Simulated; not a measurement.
The numbers below are computed, except where a source is named.
Bk68+, configuration [Ar] 3d10 4s1. Level of theory: non-relativistic Kohn-Sham, TPSS, spin-polarised, spherical densities, point nucleus; open shells are filled with parallel spins first (spin-orbit coupling, left out, can overturn this in heavy ions); meta-GGA in the generalised Kohn-Sham scheme; relativity is left out, which matters for an element this heavy (a radial shooting solver on a logarithmic mesh with Libxc functionals).

Radial electron density D(r) = 4 pi r^2 rho(r):

```
   r/bohr * D(r) (the largest magnitude, 172, reaches the edge; | marks zero)
0.0009349 | *
 0.001188 |  *
 0.001511 |    *
 0.001905 |      *
 0.002422 |         *
 0.003079 |             *
 0.003914 |                  *
 0.004936 |                        *
 0.006275 |                              *
 0.007978 |                                   *
  0.01006 |                                       *
  0.01279 |                                       *
  0.01626 |                                     *
  0.02067 |                                    *
  0.02607 |                                       *
  0.03314 |                                              *
  0.04212 |                                                      *
  0.05312 |                                                      *
  0.06753 |                                               *
  0.08585 |                                           *
   0.1091 |                                               *
   0.1376 |                                             *
    0.175 |                             *
   0.2224 |           *
   0.2805 |   *
   0.3566 |*
   0.4533 *
   0.5763 *
   0.7268 *
```

D(r) has 3 maxima, at r = 0.0116, 0.0475, 0.119 bohr, and minima at 0.0202, 0.0845 bohr, inside which lie 1.93, 11.69 electrons.

Run time: the run behind this took 0.13 s of wall time on one thread (processor not recorded).
